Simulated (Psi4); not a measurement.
C4H15HfN2OSi, doublet, at a GFN2-xTB geometry (such geometries of metal compounds can be far from the true shape) (the multiplicity is a formal guess) (core potentials on Hf). Base run: HF/def2-SV(P) in Psi4.

Geometry (Å):
```xyz
24

Hf     0.1122    -0.2426    -0.0111
N      0.1559    -1.4450     1.5524
C     -1.1531    -1.2823     2.1694
C      1.1971    -1.0698     2.4919
H     -1.2408    -1.9157     3.0631
H     -1.3351    -0.2300     2.4866
H     -1.9309    -1.5814     1.4577
H      1.0911    -0.0252     2.8392
H      1.1637    -1.7219     3.3754
H      2.1737    -1.1825     2.0172
N      1.3041     1.3131     0.1894
C      0.4520     2.3345     0.7806
C      1.7449     1.7356    -1.1313
H      1.0268     3.2489     0.9813
H     -0.3915     2.6077     0.1156
H      0.0544     1.9635     1.7373
H      0.8986     1.9874    -1.7968
H      2.3791     2.6303    -1.0488
H      2.3427     0.9383    -1.5879
O     -1.5171     0.1947    -0.8994
Si    -1.5236     0.0001    -2.4837
H     -1.5635     1.3089    -3.1530
H     -2.6800    -0.8066    -2.8737
H     -0.2620    -0.7007    -2.9074
```
Charge 0, spin multiplicity 2.
Orbitals are unrestricted.
All else is at Psi4's defaults (density fitting).
Base energy -679.98683 Eh.

Variants of this job, named by their change:

| change | ΔE vs base (mEh) | SCF cycles | basis functions | outcome |
|---|---|---|---|---|
| base | 0.000 | 11 | 171 | converged |
| damping_percentage = 50 | 0.014 | 71 | 171 | converged |
| scf_type = direct | -0.190 | 13 | 171 | converged |
| guess = modhuckel | 0.000 | 12 | 171 | converged |
| ints_tolerance = 1e-8 | 0.000 | 11 | 171 | converged |
| e_convergence = 1e-10 | 0.000 | 19 | 171 | converged |
| soscf = true | 0.000 | 6 | 171 | converged |
| scf_type = pk | -0.190 | 13 | 171 | converged |
| puream = false | -31.396 | 12 | 181 | converged |
| e_convergence = 1e-8 | 0.000 | 15 | 171 | converged |
| scf_initial_accelerator = none | 0.000 | 11 | 171 | converged |
| basis_guess = true | - | - | - | input refused |
| guess = huckel | 0.000 | 12 | 171 | converged |

Open shells are given as the SCF converged; they aren't shown to be the lowest states, and a large step between rows can be another state.

- basis_guess = true: ended with `psi4.driver.qcdb.exceptions.BasisSetNotFound: BasisSet::construct: Unable to find a basis set for atom 1 for key BASIS among:`
